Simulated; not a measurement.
Dispersion coefficients C6 (hartree bohr^6) between ground-configuration atoms and ions, from the Casimir-Polder integral (3/pi) of alpha_A(iw) alpha_B(iw). Calculated with a radial shooting solver on a logarithmic mesh with Libxc functionals: scalar-relativistic Kohn-Sham, LDA (Slater exchange, Perdew-Wang correlation), spin-polarised, spherical densities, finite nucleus; open shells are filled with parallel spins first (spin-orbit coupling, left out, can overturn this in heavy ions); Fermi nuclear charge, rms radius of each element as measured or else 0.836 A^(1/3) + 0.57 fm. Response by self-consistent Sternheimer equations with the Hartree and adiabatic LDA kernel, the relativistic mass of each level held fixed and spin-orbit coupling left out. For heavy and open-shell atoms this level of theory can miss by tens of per cent.

\begin{tabular}{lrrrrrrrr}
C6 & Cr & Co2+ & Zr & Mo2+ & Pb3+ & Cl2+ & Db+ & Si+ \\ \hline
Cr & 544.6 &  &  &  &  &  &  &  \\
Co2+ & 58.17 & 10.92 &  &  &  &  &  &  \\
Zr & 907.1 & 94.55 & 1512 &  &  &  &  &  \\
Mo2+ & 146.4 & 24.40 & 239.7 & 56.38 &  &  &  &  \\
Pb3+ & 123.8 & 22.66 & 201.6 & 50.98 & 47.09 &  &  &  \\
Cl2+ & 86.43 & 14.70 & 141.4 & 34.08 & 30.72 & 20.73 &  &  \\
Db+ & 451.3 & 61.86 & 745.7 & 148.6 & 130.3 & 89.17 & 420.8 &  \\
Si+ & 219.4 & 28.50 & 363.5 & 69.97 & 60.30 & 42.15 & 202.3 & 98.51 \\
\end{tabular}

Static polarisabilities (bohr^3): Cr ([Ar] 3d5 4s1) 66.55, Co2+ ([Ar] 3d7) 3.799, Zr ([Kr] 4d2 5s2) 111.4, Mo2+ ([Kr] 4d4) 10.52, Pb3+ ([Xe] 4f14 5d10 6s1) 8.271, Cl2+ ([Ne] 3s2 3p3) 5.834, Db+ ([Rn] 5f14 6d2 7s2) 39.38, Si+ ([Ne] 3s2 3p1) 18.82. The combination rule 2 Ca Cb / ((alpha_b/alpha_a) Ca + (alpha_a/alpha_b) Cb) gives 114.9 for Cr-Pb3+, against 123.8 from the integral.

Run times: 8 timed runs behind this took 0.49 to 2.7 s of wall time each (median 0.91 s), on one thread (processor not recorded).
